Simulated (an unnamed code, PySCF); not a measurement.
This PySCF input computes a CCSD(T)/cc-pVDZ energy:

```python
from pyscf import gto, scf, mp, cc as ccmod

mol = gto.M(
    atom='''
    C    -1.80766745   -0.12541184    0.05783242
    C    -0.64325662   -1.09471643    0.03534137
    C     0.66971766   -0.81910144   -0.00925837
    C     1.11178125    0.50812232   -0.04162774
    N     1.62036726    1.56467281   -0.07225544
    H    -1.45419284    0.90727546    0.03235136
    H    -2.48054554   -0.27739282   -0.79844251
    H    -2.42606234   -0.25270018    0.95808535
    H    -0.96521916   -2.14324777    0.06006774
    ''',
    basis='cc-pvdz',
    charge=-1,
    spin=0,
    verbose=4,
)

mf = scf.RHF(mol)
mf.conv_tol = 1e-10
mf.max_cycle = 100
mf.kernel()
mp2 = mp.MP2(mf, frozen=5).run()
cc = ccmod.CCSD(mf, frozen=5)
cc.max_cycle = 100
cc.kernel()
et = cc.ccsd_t()
print(f'E(CCSD(T)) = {cc.e_tot + et:.9f}')
```

Q: Write an input for the same energy in the unnamed code and say what it gives.

A: 
Unnamed-code input:
```yaml
crystal:
  periodic: [false, false, false]
  atoms:
    - {symbol: C, position_ang: [-1.80766745, -0.12541184, 0.05783242]}
    - {symbol: C, position_ang: [-0.64325662, -1.09471643, 0.03534137]}
    - {symbol: C, position_ang: [0.66971766, -0.81910144, -0.00925837]}
    - {symbol: C, position_ang: [1.11178125, 0.50812232, -0.04162774]}
    - {symbol: N, position_ang: [1.62036726, 1.56467281, -0.07225544]}
    - {symbol: H, position_ang: [-1.45419284, 0.90727546, 0.03235136]}
    - {symbol: H, position_ang: [-2.48054554, -0.27739282, -0.79844251]}
    - {symbol: H, position_ang: [-2.42606234, -0.25270018, 0.95808535]}
    - {symbol: H, position_ang: [-0.96521916, -2.14324777, 0.06006774]}
basis:
  gaussian:
    orbitals: cc-pVDZ
total_charge: -1
magnetization: {spin_polarized: false}
correlation: {method: ccsd_t, electrons: outside_noble_gas}
```
It gives -208.94480 Eh, and PySCF -208.94480 Eh, a difference of 0.00 mEh.

It need not be the lowest isomer of its formula. Whether it binds its extra electron was not tested at this geometry.
